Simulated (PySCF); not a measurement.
Excitation energy of Am²⁺ by level of theory

Am²⁺ [Rn] 5f7 (8S) → Am²⁺ [Rn] 5f6 7s1 (8F), as a difference of total energies. All numbers are calculated (PySCF 2.14, scalar relativity by spin-free X2C-1e, in cc-pVDZ-X2C (9s8p6d4f1g, 100 functions)). The calculations carry no spin-orbit coupling.

```tsv
method	excitation energy (eV)
UHF	2.741
BP86	4.157
BLYP	3.821
wB97X-V	3.977
```

The basis was made for the ground configuration and has no added diffuse functions, so the excitation energy can come out too high.
